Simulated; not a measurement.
Reaction (cleavage of the Ge–Si bond): `F[Si](F)(Cl)[GeH3]` + `OC#C[SiH3]` → `[SiH3]C#C[O][GeH3]` + `F[SiH](F)Cl`

Isolated molecules relaxed with PBE0-D4/def2-TZVP; ΔE leaves out vibrations. CCSD(T)/CBS is the MP2 limit (def2-TZVPP, def2-QZVPP) plus CCSD(T) − MP2 in def2-TZVPP, frozen cores. Functionals use def2-TZVPP. B3LYP here is the variant with VWN-RPA as its local correlation; programs differ in this. For Ge outer-core shells are correlated without core-valence functions, which leaves a few kJ/mol of doubt a bond. Scalar relativity is left out up to krypton. Each species was taken in one conformer, which may not be the lowest.

(1) Is it downhill or uphill in electronic energy at CCSD(T)/CBS, and by how much? (Best estimate.)

(2) What do these levels give: PBE-D4, PBE0-D4, ωB97M-V, B2PLYP, r2SCAN, B3LYP, SCS-MP2/def2-TZVPP, HF/def2-QZVPP, SCS-MP2/def2-QZVPP, HF/CBS(def2), MP2/CBS(def2), CCSD/CBS(def2)? (Estimate.)

Largest T1 diagnostic among the species: 0.013.

Results:

(1) The program gave: Downhill: ΔE = -0.35 eV.

(2) The calculation gave: PBE-D4 -0.17, PBE0-D4 -0.21, ωB97M-V -0.33, B2PLYP -0.42, r2SCAN -0.31, B3LYP -0.36, SCS-MP2/def2-TZVPP -0.52, HF/def2-QZVPP -0.62, SCS-MP2/def2-QZVPP -0.50, HF/CBS(def2) -0.62, MP2/CBS(def2) -0.42, CCSD/CBS(def2) -0.35 eV.

From PBE to PBE0 (25 % exact exchange), in def2-TZVPP and without D4, ΔE moves by −0.04 eV. In def2-TZVPP, CCSD(T) changes the Hartree–Fock value by +0.20 eV (the triples alone add +0.01 eV) and MP2 changes it by +0.13 eV.

Wall times of runs on species here (5 to 11 atoms): PBE-D4/def2-TZVPP single point (4 runs), 2 to 3 s each; B97M-V/def2-TZVPP single point (3 runs), 7 to 10 s each; PBE0-D4/def2-TZVP relaxation (4 runs), 19 to 33 s each; CCSD(T)/def2-TZVPP single point (4 runs), 21 s to 4.9 min each. They ran on 2 to 4 threads of Arm Neoverse V1 (where recorded). Some hosts were shared, so the times are rough. The program was a development build.
